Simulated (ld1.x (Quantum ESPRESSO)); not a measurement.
**Pm: TM pseudisation with PBE, non-relativistic reference atom.**

* Element: promethium (Pm)
* Generator: ld1.x (Quantum ESPRESSO) 7.5
* Type: norm-conserving Troullier–Martins (Kleinman–Bylander form)
* Functional: PBE
* Relativity: non-relativistic
* Frozen core: [Xe]
* Valence charge: 7
* Reference configuration: 4f5 5d0 6s2 6p0
* Partial waves: 6p (bound, empty): rc 3.45 bohr; 5d (bound, empty): rc 2.70 bohr; 4f (bound): rc 0.85 bohr; 6s (bound): rc 3.70 bohr
* Local potential: the s channel
* Core correction: Bessel-smoothed model core, default radius (core density twice the valence density)

(1) Does this generation succeed?

Answers

(1) No. ld1.x (Quantum ESPRESSO) 7.5 stopped with "run_pseudo: Errors in PS-KS equation": the pseudo-atom solver did not find the valence states with the expected number of nodes, which is the usual sign of a ghost state. Before that it printed "Warning: n=4, l=3 expected 0 nodes, found 1".

Cost: the calculation behind this lasted 0.54 s of wall time on one thread (processor not recorded).
